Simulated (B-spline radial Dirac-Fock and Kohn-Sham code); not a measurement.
**Binding energies of Md¹⁷⁺**

System: mendelevium as Md¹⁷⁺, configuration 1s2 2s2 2p6 3s2 3p6 3d10 4s2 4p6 4d10 4f14 5s2 5p6 5d10 5f4 6s2; nuclear rms radius 5.8921 fm (A = 258).

The run's input, task.json:

```json
{"items": [{
  "Z": 101,
  "q": 17,
  "cfg": [[1, 0, 2], [2, 0, 2], [2, 1, 6], [3, 0, 2], [3, 1, 6], [3, 2, 10], [4, 0, 2], [4, 1, 6], [4, 2, 10], [4, 3, 14], [5, 0, 2], [5, 1, 6], [5, 2, 10], [5, 3, 4], [6, 0, 2]],
  "A": 258,
  "rrms": 5.8921,
  "do": ["binding"]
}]}
```

Launch: `python xray_run.py task.json out`

Model: multi-electron Dirac-Fock with separately optimised hole states, Breit and Lamb-shift corrections added in first order. Program: a radial B-spline solver. Electron correlation is not included. Energies are counted from the vacuum level.

All terms are in eV, carry their sign (relaxation lowers the binding energy) and add up to the binding energy; ⟨r⟩ is the mean radius of the orbital in the initial state.

```
subshell  −ε (Koopmans)  relaxation    Breit      QED  binding energy  ⟨r⟩ (bohr)
       K       147033.2     -106.67  -668.94  -358.93        145898.7       0.012
      L1        28986.3      -60.62   -87.58   -63.30         28774.8       0.049
      L2        28035.8      -67.29  -145.32    -8.18         27815.0       0.039
      L3        21872.0      -58.97   -71.19    -8.94         21732.9       0.050
      M1         7889.8      -31.74   -18.15   -14.79          7825.1       0.127
      M2         7453.6      -33.63   -30.35    -2.36          7387.2       0.119
      M3         5986.1      -29.13   -13.95    -2.50          5940.6       0.139
      M4         5315.0      -33.19   -12.96     0.95          5269.8       0.120
      M5         5037.3      -31.79    -8.65     0.30          4997.1       0.126
      N1         2424.3      -12.36    -4.52    -4.06          2403.4       0.274
      N2         2220.2      -12.66    -7.61    -0.55          2199.4       0.271
      N3         1814.5      -10.47    -3.03    -0.61          1800.4       0.309
      N4         1495.0      -10.94    -2.45     0.30          1481.9       0.302
      N5         1422.9      -10.33    -1.37     0.13          1411.4       0.313
      N6         1001.7      -11.55    -0.35     0.30           990.1       0.295
      N7          981.9      -11.22     0.14     0.23           971.0       0.301
      O1          840.6       -3.12    -1.20    -1.11           835.1       0.554
      O2          752.0       -3.01    -1.95    -0.12           746.9       0.569
      O3          642.7       -2.24    -0.71    -0.14           639.6       0.639
      O4          508.1       -1.99    -0.47     0.09           505.7       0.681
      O5          490.8       -1.79    -0.23     0.05           488.8       0.703
    O6,7          338.3       -1.19     0.07     0.07           337.2       0.813
      P1          364.8       -0.47    -0.38    -0.35           363.6       1.048
```

For the deepest level, K (1s), the Breit terms make up -0.458 % of the binding energy, QED -0.246 % and orbital relaxation -0.073 %.

Spin-orbit splittings: 2p 6082.1 eV, 3p 1446.7 eV, 3d 272.7 eV, 4p 399.0 eV, 4d 70.54 eV, 4f 19.15 eV, 5p 107.3 eV, 5d 16.87 eV.

Going to the tabulated ground configuration of the next ion removes an electron from O6,7 (5f), computed at 337.2 eV. NIST lists 360 ± 17 eV as the ionisation energy of this species (theoretical), +22.78 eV from the computed value. Where a p, d or f shell is open in either ion the computed value averages over both j values and all terms, while the table refers to the lowest levels; that difference holds spin-orbit splitting (largest in heavy or highly charged ions), term energies where several electrons share open shells, and correlation, and it can reach 10 % or more.
